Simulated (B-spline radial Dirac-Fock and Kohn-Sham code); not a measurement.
# X-ray scattering factor of Hs⁹⁴⁺

System: hassium as Hs⁹⁴⁺ in the configuration 1s2 2s2 2p6 3s2 3p2 (predicted ground configuration).

Method: relativistic Hartree-Fock (Dirac-Fock) wave functions, averaged over the configuration. Computed with a B-spline atomic structure program. f₀ is the Fourier transform of the spherical electron density, S the Waller-Hartree incoherent function, and s = sin θ/λ. The electron scattering factor follows from the Mott-Bethe formula f_e = 0.023934 Å⁻¹·(Z − f₀)/s².

```tsv
s (Å⁻¹)	f₀	S	f_e (Å)
0	14.000	0.000	–
0.09	13.996	0.006	277.766
0.11	13.993	0.009	185.947
0.14	13.989	0.014	114.799
0.17	13.984	0.021	77.861
0.21	13.976	0.032	51.029
0.26	13.963	0.049	33.294
0.32	13.944	0.075	21.984
0.39	13.918	0.110	14.805
0.48	13.876	0.166	9.778
0.6	13.807	0.258	6.262
0.74	13.708	0.387	4.121
0.91	13.563	0.575	2.729
1.13	13.338	0.862	1.774
1.39	13.022	1.253	1.177
1.72	12.558	1.804	0.772
2.12	11.926	2.513	0.512
2.62	11.078	3.392	0.338
3.23	10.038	4.375	0.225
4	8.830	5.420	0.148
4.93	7.621	6.434	0.099
6.09	6.481	7.461	0.066
7.53	5.428	8.532	0.043
```

f₀ starts at the number of electrons, 14, and has fallen to half at s ≈ 5.56 Å⁻¹. The sum of ⟨r²⟩ over the electrons is 0.07384 bohr². For an ion f_e diverges as s goes to zero, because of the net charge.
